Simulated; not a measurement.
Coulomb parameter of the 5f shell of neutral berkelium in the model configuration [Rn] 5f7.5 7s2 7p1.5, as a second difference U = [E(n + 0.25) + E(n - 0.25) - 2 E(n)] / (0.25)^2 with all orbitals relaxed. "Bare": the charge of the atom changes with n. "Screened": the 7p shell takes up the change at fixed total charge, which measures U(5f,5f) + U(7p,7p) - 2 U(5f,7p). Calculated with a radial shooting solver on a logarithmic mesh with Libxc functionals: scalar-relativistic Kohn-Sham, BLYP, spin-unpolarised, spherical densities, point nucleus.

case	configuration	E - E(n) (eV)
start	[Rn] 5f7.5 7s2 7p1.5	0.000
bare +0.25	[Rn] 5f7.75 7s2 7p1.5	-3.016
bare -0.25	[Rn] 5f7.25 7s2 7p1.5	3.751
screened +0.25	[Rn] 5f7.75 7s2 7p1.25	-2.633
screened -0.25	[Rn] 5f7.25 7s2 7p1.75	3.022

U(bare) = 11.762 eV, U(screened by 7p) = 6.233 eV, against the Slater integral F0(5f,5f) = 21.545 eV with frozen orbitals. The step up makes a negative ion, whose loosely bound charge lowers the bare value.

Cost: 5 timed runs behind this took 0.2 to 0.22 s of wall time each (median 0.2 s), on one thread (processor not recorded).
